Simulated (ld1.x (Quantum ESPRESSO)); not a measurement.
**fermium (Fm) TM: all-electron and pseudo phase curves**

* Element: Fm
* Generator: ld1.x (Quantum ESPRESSO) 7.5
* Type: norm-conserving Troullier–Martins (Kleinman–Bylander form)
* Functional: PBE
* Relativity: scalar-relativistic
* Frozen core: [Xe] 4f14 5d10 5f11
* Valence charge: 11
* Reference configuration: 6s2 6p6 6d0 7s0 7p0 (charge +3)
* Partial waves: 6s (bound): rc 1.82 bohr; 6p (bound): rc 2.75 bohr; 6d (bound, empty): rc 2.65 bohr
* Local potential: all-electron potential smoothed inside 1.95 bohr (lloc = -1)
* Core correction: Bessel-smoothed model core, default radius (core density twice the valence density)

The phase is arctan(r·u′/u) with u = r·R(r), unwrapped; energies in Ry, scanned from -9 to 5 Ry. A pole is an energy at which the radial function vanishes at the test radius. The pseudo phase is shifted by a multiple of π to meet the all-electron one at the reference energy, and phase errors are pseudo minus all-electron; the curves can meet again beyond the range given. Levels narrower than the energy grid can be missing from the lists of poles. n/a: not evaluated, since a narrow level or a reset projector energy made the automatic matching unsafe.

Problem. For each channel, where are the poles, and over which energies does the pseudopotential scatter like the atom?

Solution.

```tsv
channel	radius (bohr)	reference energy (Ry)	poles, all-electron	poles, pseudo	unbroken range about the reference energy with phases within 0.05 rad	phase error 1 Ry above the reference energy (rad)
s	3.01	-6.58	-0.05	0.07	n/a	n/a
p	3.01	-3.90	-3.80, 1.85	-3.80, 1.17	below -1.5	-0.002
d	3.01	-1.73	-1.11, 4.57	-1.11, 3.87	below 0.6	-0.003
```

Phases in the p channel:

| E (Ry) | all-electron | pseudo |
| --- | --- | --- |
| -9.00 | 1.442 | 1.442 |
| -8.52 | 1.438 | 1.437 |
| -8.04 | 1.432 | 1.432 |
| -7.56 | 1.425 | 1.425 |
| -7.08 | 1.418 | 1.418 |
| -6.60 | 1.409 | 1.409 |
| -6.12 | 1.397 | 1.397 |
| -5.64 | 1.383 | 1.383 |
| -5.16 | 1.362 | 1.361 |
| -4.68 | 1.323 | 1.323 |
| -4.20 | 1.169 | 1.168 |
| -3.72 | -1.635 | -1.635 |
| -3.24 | -1.763 | -1.764 |
| -2.76 | -1.826 | -1.829 |
| -2.28 | -1.899 | -1.906 |
| -1.80 | -2.022 | -2.043 |
| -1.32 | -2.302 | -2.390 |
| -0.84 | -3.151 | -3.474 |
| -0.36 | -4.107 | -4.274 |
| 0.12 | -4.431 | -4.519 |
| 0.60 | -4.564 | -4.631 |
| 1.08 | -4.638 | -4.701 |
| 1.56 | -4.688 | -4.758 |
| 2.04 | -4.727 | -4.817 |
| 2.52 | -4.761 | -4.900 |
| 3.00 | -4.795 | -5.080 |
| 3.48 | -4.834 | -5.965 |
| 3.96 | -4.886 | -7.396 |
| 4.44 | -4.967 | -7.655 |
| 4.92 | -5.131 | -7.747 |

Cost: the run behind this needed 2.7 s of wall time on one thread (processor not recorded).
